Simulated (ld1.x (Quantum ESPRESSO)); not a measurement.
# neodymium (Nd): PAW pseudisation with PBE, scalar-relativistic reference atom.

Nd, PAW, made with ld1.x (Quantum ESPRESSO) 7.5 (PBE, scalar-relativistic). Core [Kr] 4d10, reference 4f4 5s2 5p6 5d0 6s2 6p0. Waves: 5s (bound): rcut 2.25, rcutus 2.90 bohr; 6s (bound): rcut 2.25, rcutus 2.90 bohr; 5p (bound): rcut 2.25, rcutus 2.85 bohr; 6p (bound, empty): rcut 2.25, rcutus 2.85 bohr; 5d (bound, empty): rcut 3.45, rcutus 4.00 bohr; 5d channel at 1.55 Ry: rcut 3.45, rcutus 4.00 bohr; 4f (bound): rcut 1.00, rcutus 1.30 bohr; 4f channel at 2.05 Ry: rcut 1.00, rcutus 1.30 bohr. Local part: all-electron potential smoothed inside 3.15 bohr (lloc = -1). Core correction: a·sin(br)/r model core, default radius (core density twice the valence density). Augmentation charge: PSQ, inside the norm-conserving radii.

All-electron outer shells of the reference configuration (PBE, scalar-relativistic, ld1.x):

```tsv
shell	level (eV)	outermost node (bohr)	outermost maximum (bohr)
4p	-225.97	0.32	0.59
4d	-116.67	0.29	0.62
5s	-40.46	0.72	1.32
5p	-22.09	0.77	1.50
6s	-3.50	1.77	3.78
5d	-1.92	0.88	2.24
4f	-1.75	–	0.67
6p	-1.23	2.14	5.04
```

(1) Is the overlap operator S = 1 + Σ q|β⟩⟨β| positive definite (Bessel basis up to 400 Ry)?

Results:

(1) No: its lowest eigenvalue is -0.270, in the s channel, so the generalised eigenproblem breaks down once the basis is large enough.

Its largest configuration-test error is -7.2 meV (4f4 5s2 5p6 5d0 6s0 6p0). Test run stopped at test 4 of 7 (negative rho), 1 before it not solved. Not counted: 4f3 5s2 5p6 5d0 6s0 6p0 (solver errors, printed error -1081 eV).

The ghost test of this file was not conclusive. Its overlap operator is not positive definite in a basis up to 400 Ry (lowest eigenvalue s -0.27), so the file is unfit for use: the generalised eigenproblem breaks down once the basis is large enough, and its test numbers describe a broken file.

Time and hardware: the calculation behind this took 2.3 s of wall time on one thread (processor not recorded).
